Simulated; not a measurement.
Reactions of CH$_{6}$FNOSi, SMILES `NC(F)[SiH2]O`.

Program: an electronic-structure code. Geometries: PBE0-D4/def2-TZVP. ΔE: electronic, gas phase. CCSD(T)/CBS adds triple-zeta CCSD(T) − MP2 to the extrapolated MP2 energy (def2 sets, frozen cores). This one scheme is used for every species. Functionals use def2-TZVPP. B3LYP here is the variant with VWN-RPA as its local correlation; programs differ in this. Each species was taken in one conformer, which may not be the lowest.

```
                                                     reaction  B3LYP-D4 (kJ/mol)
                  `NC(F)[SiH2]O` + CH₄ → `C[SiH2]C(N)F` + H₂O                 96
              `NC(F)[SiH2]O` + `N#CN` → `N#CN[SiH2]O` + `NCF`                -95
                      `NC(F)[SiH2]O` + H₂ → `NC[SiH2]O` + H–F                -68
                            `NC(F)[SiH2]O` → `NCF` + `O[SiH]`                154
`NC(F)[SiH2]O` + `CN[SiH2]Cl` → `CN([SiH2]O)[SiH2]Cl` + `NCF`                -90
                `NC(F)[SiH2]O` + `OCO` → `OCO[SiH2]O` + `NCF`               -135
`NC(F)[SiH2]O` + `CO[SiH](O)O` → `CO[SiH](O)O[SiH2]O` + `NCF`               -159
```

Problem. Give the CCSD(T)/CBS values in the same order. (Best estimate.)

Solution. The calculation gave: 90, -98, -86, 159, -93, -136, -160 kJ/mol.

Largest T1 diagnostic: 0.016, for `O[SiH]`.

Wall-clock times of runs on species here: PBE0-D4/def2-TZVP relaxation (17 runs), 0.15 to 75 s each. They ran on 2 to 4 threads of various AMD EPYC and Arm Neoverse processors (where recorded), plus one NVIDIA H100 GPU for 2 of the runs. Some shared hosts and GPUs; development build.
